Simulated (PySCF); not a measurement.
# Nuclear quadrupole coupling in `CS(=O)(=O)c1cccnc1`

Compound: C₆H₇NO₂S.
Structure used (PBE0-D3(BJ)/def2-SVP), in Å, numbered top down from 1:
```xyz
17
C6H7NO2S angstrom
C     -2.396   -0.862   -0.678
S     -1.714    0.308    0.484
O     -2.057    1.646    0.012
O     -2.076   -0.143    1.823
C      0.049    0.108    0.297
C      0.756    0.944   -0.562
C      2.129    0.747   -0.665
C      2.714   -0.267    0.096
N      2.037   -1.051    0.933
C      0.726   -0.862    1.039
H     -3.486   -0.749   -0.590
H     -2.063   -0.605   -1.691
H     -2.090   -1.876   -0.394
H      0.230    1.728   -1.112
H      2.741    1.370   -1.320
H      3.793   -0.450    0.028
H      0.177   -1.489    1.750
```

Field gradients from the PBE0/pcSseg-1 density (PySCF, non-relativistic), principal values in atomic units, ordered |Vxx| ≤ |Vyy| ≤ |Vzz|:

| atom | Vxx | Vyy | Vzz |
| --- | --- | --- | --- |
| S2 | -0.0049 | -0.1544 | 0.1593 |
| O3 | -0.6184 | -0.8514 | 1.4698 |
| O4 | -0.6115 | -0.8597 | 1.4712 |
| N9 | 0.3671 | 0.7792 | -1.1463 |

Find the asymmetry η = (Vxx − Vyy)/Vzz and the couplings χ = eQV/h (234.96 MHz × Q in barn × V in au), with Q(33S) = −0.0678 b, Q(17O) = −0.0256 b, Q(14N) = 0.02044 b.

```tsv
atom	environment	nucleus	η	χzz (MHz)	χxx (MHz)	χyy (MHz)
S2	sulfonyl sulfur	33S	0.94	-2.538	0.078	2.460
O3	sulfonyl oxygen	17O	0.16	-8.84	3.72	5.12
O4	sulfonyl oxygen	17O	0.17	-8.85	3.68	5.17
N9	pyridine-type nitrogen	14N	0.36	-5.51	1.76	3.74
```

At S2 η is above 0.9: Vyy and Vzz are nearly equal in size and opposite in sign, so a small change could swap them and flip the sign of χzz. 

What is Vzz at O3 in SI units (1 au = 9.71736 × 10²¹ V/m²)?

1.4698 au = 14.283 × 10²¹ V/m².

And the gradient at the other heavy atoms, for which no coupling is worked out here?

```tsv
atom	environment	Vzz (au)	η
C1	S-methyl carbon	0.208	0.01
C5	substituted aromatic carbon	-0.237	0.34
C6	aromatic CH carbon	0.418	0.11
C7	aromatic CH carbon	0.312	0.14
C8	aromatic CH next to a ring nitrogen	0.374	0.36
C10	aromatic CH next to a ring nitrogen	0.370	0.42
```

Were the hydrogens deuterons (Q(2H) = 0.00286 b), χzz would run from 193 kHz (H17 and H11) to 203 kHz (H15).

The structure is a single PBE0-D3(BJ)/def2-SVP conformer in the gas phase; no vibrational or solvent corrections. The small basis limits the accuracy of the gradients.

Timing: the PBE0/pcSseg-1 NMR shielding run behind this (17 atoms in its input) took 66 s of wall time on one thread (processor not recorded).
